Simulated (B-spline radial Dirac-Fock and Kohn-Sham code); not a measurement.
# Elastic scattering of 200 eV electrons by neutral curium

These are calculated numbers from a radial B-spline solver; the model is relativistic (Dirac) partial waves in the static field of the Dirac-Fock atom with Furness-McCarthy exchange, without polarisation or absorption potentials. Below a few hundred eV the neglected polarisation potential matters, most of all at small angles.

```csv
θ (°),dσ/dΩ (a₀²/sr),Sherman function
0,149,0.000
1,146,0.000
2,139,-0.001
3,128,-0.001
5,97.9,-0.003
7,66.4,-0.005
10,30.4,-0.013
15,6.39,-0.053
20,3.61,-0.043
25,4.36,0.017
30,4.16,0.063
40,1.57,0.207
50,0.361,0.156
60,0.829,-0.256
70,1.04,-0.247
80,0.872,-0.127
90,0.791,0.072
100,0.516,0.223
110,0.112,0.486
120,0.229,-0.209
130,0.715,-0.150
140,0.655,-0.140
150,0.139,-0.216
160,0.400,0.056
170,1.68,0.018
180,2.45,0.000
```

The total elastic cross section is 20.1 a₀², the first transport cross section 7.66 a₀² and the second, weighted with (3/2) sin²θ, 9.35 a₀². The mean deflection is ⟨1 − cos θ⟩ = 0.381, and 15 % of the collisions scatter beyond 90°.

On this grid of angles the cross section has minima near 20°, 50°, 110°, 150°, from interference among the few low partial waves with large phase shifts.
